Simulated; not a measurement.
An input meant for [TbCl6]3- (TbCl₆³⁻) (charge -3, septet; atoms displaced at random, 0.08 Å in each coordinate).

```yaml
crystal:
  periodic: [false, false, false]
  atoms:
    - {symbol: Tb, position_ang: [-0.045972, 0.144780, -0.065199]}
    - {symbol: Cl, position_ang: [-0.061915, -0.015189, 2.801428]}
    - {symbol: Cl, position_ang: [-0.012915, 0.039388, -2.723507]}
    - {symbol: Cl, position_ang: [2.661708, 0.138305, 0.041064]}
    - {symbol: Cl, position_ang: [-2.714029, -0.095885, -0.087504]}
    - {symbol: Cl, position_ang: [0.016404, 2.770693, -0.087434]}
    - {symbol: Cl, position_ang: [-0.041541, -2.789373, -0.036068]}
basis:
  gaussian: {orbitals: def2-mTZVP, fitting: {mean_field: cc-pVTZ-jkfit}}
total_charge: -3
magnetization: {spin_polarized: true, initial_magnetization: 6}
hamiltonian: {xc: {name: HF}}
correlation: {method: mp2}
outputs: {forces: true}
output: {forces: true}
```

```sh
$ dft run in.yaml --threads 4 --pin off --events-out ev --progress --plain --max-ram 6963MiB
```

Shortened log:

```
Error: YAML parse error: error: line 17 column 1: unknown field `outputs`, expected one of crystal, accuracy, basis, kpoints, hamiltonian, magnetization, projection, total_charge, correlation, batch, efield, external_charges, scf, relax, neb, saddle, md, ramp, phonons, dielectric, real_time, elastic, magnetic_configurations, gw, evaluate, workflow, output, checkpoint, execution
15 | hamiltonian: {xc: {name: HF}}
16 | correlation: {method: mp2}
17 | outputs: {forces: true}
18 | output: {forces: true}
```

(1) What is wrong with this run?

Answers

(1) The input holds a key that doesn't belong there. The program refused the input.

Run time: the calculation behind this (7 atoms in its input) lasted 0.05 s of wall time on 4 threads of Intel Xeon 6975P-C. The host was shared, so the time is rough. The program was a development build.
